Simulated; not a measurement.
Reactions of C₃H₄O₂ (`OC#CCO`).

Gas-phase electronic energies from the program, PBE0-D4/def2-TZVP geometries. CCSD(T)/CBS is the MP2 limit (def2-TZVPP, def2-QZVPP) plus CCSD(T) − MP2 in def2-TZVPP, frozen cores. This one scheme is used for every species. DFT in def2-TZVPP. Triplets are unrestricted, without spin–orbit coupling. One conformer a species, not always the lowest.

| reaction | HF/CBS(def2) (kJ/mol) | ωB97X-V (kJ/mol) | B2PLYP (kJ/mol) | r2SCAN-D4 (kJ/mol) |
| --- | --- | --- | --- | --- |
| `OC#CCO` → `C=CC(=O)O` | -248 | -245 | -240 | -252 |
| `OC#CCO` → `O=C1CCO1` | -198 | -224 | -201 | -221 |
| `OC#CCO` + `CNC` → `CN(C)C#CO` + CH₃OH | 34 | 29 | 31 | 30 |
| `OC#CCO` + CH₃NH₂ → `CNCO` + `C#CO` | 11 | 10 | 13 | 13 |
| `OC#CCO` → `OC1=CCO1` | -49 | -80 | -58 | -79 |
| `OC#CCO` + `NBF` → `OCNBF` + `C#CO` | 24 | 25 | 28 | 29 |
| `OC#CCO` → `[CH2]` (triplet) + `OC#CO` | 333 | 483 | 466 | 451 |
| `OC#CCO` → `C1=COCO1` | -92 | -113 | -91 | -108 |
| `OC#CCO` → `OC1=COC1` | 10 | -25 | -5 | -22 |
| `OC#CCO` → `O=CCC=O` | -181 | -178 | -169 | -175 |

**Question.** Give the CCSD(T)/CBS values in the same order. (Best estimate.)

**Answer.** Computed: -237, -199, 33, 10, -63, 25, 476, -97, -13, -163 kJ/mol.

Largest T1 diagnostic: 0.016, for `O=CCC=O`.

Wall-clock times of runs on species here (3 to 13 atoms): PBE0-D4/def2-TZVPP single point (17 runs), 0.45 to 5.5 s each; PBE0-D4/def2-TZVP vibrational analysis (15 runs), 1.9 s to 5.7 min each. They ran on 2 to 4 threads of various AMD EPYC, Arm Neoverse and Intel Xeon processors (where recorded). Some hosts were shared with other jobs. The program was a development build.
